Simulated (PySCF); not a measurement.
Isomers of C4H13PSi2, from PySCF 2.14.0, PBE0-D3(BJ)/def2-SVP geometry optimisation, gas phase. One conformer each, no zero-point energy, no frequencies.

Question: Which isomer lies lowest at this level?
A. `[PH2:1][SiH2:2][SiH2:3][CH:4]1[CH2:5][CH2:6][CH2:7]1` with H–P1–Si2–Si3 -46° and 48°, P1–Si2–Si3–C4 177°, Si2–Si3–C4–C5 -168°, Si3–C4–C5–C6 99°, C4–C5–C6–C7 17°, C5–C6–C7–C4 -17°, Si3–C4–C7–C6 -100°: A = 4095, B = 530.2, C = 511.6 MHz, dipole 1.85 D
B. `C(/[SiH3])(=P\[H])[Si](C)(C)C`: A = 1598, B = 1105, C = 834.1 MHz, dipole 1.62 D
C. `[SiH3:1][PH:2][SiH2:3][CH:4]1[CH2:5][CH2:6][CH2:7]1` with Si1–P2–Si3–C4 -75°, P2–Si3–C4–C5 72°, Si3–C4–C5–C6 140°, C4–C5–C6–C7 -18°, C5–C6–C7–C4 18°, Si3–C4–C7–C6 -141°: A = 2376, B = 799.6, C = 652.0 MHz, dipole 1.25 D

Answer: B. That is `[H]/P=C(/[SiH3])[Si](C)(C)C`, 11.3 kcal/mol below the next.

```
                     SMILES                                              mapped SMILES       E (Eh)  relative (kcal/mol)  relative (kJ/mol)  dipole (D)
[H]/P=C(/[SiH3])[Si](C)(C)C  [H]/[P:7]=[C:5](\[Si:2]([CH3:1])([CH3:3])[CH3:4])[SiH3:6]  -1079.63726                  0.0                0.0        1.62
        [SiH3]P[SiH2]C1CCC1        [SiH3:1][PH:2][SiH2:3][CH:4]1[CH2:5][CH2:6][CH2:7]1  -1079.61923                 11.3               47.4        1.25
        P[SiH2][SiH2]C1CCC1       [PH2:1][SiH2:2][SiH2:3][CH:4]1[CH2:5][CH2:6][CH2:7]1  -1079.61064                 16.7               69.9        1.85
```

As drawn, the highest has a four-membered ring and an Si–Si bond, which the lowest lacks.

Run times: 3 timed runs behind this (PBE0-D3(BJ)/def2-SVP geometry optimisation; inputs of 20 atoms) took 3 to 9.7 min of wall time each, on one thread of Arm Neoverse N1 or Intel Xeon at 2.5 GHz (where recorded). Some hosts were shared with other jobs.
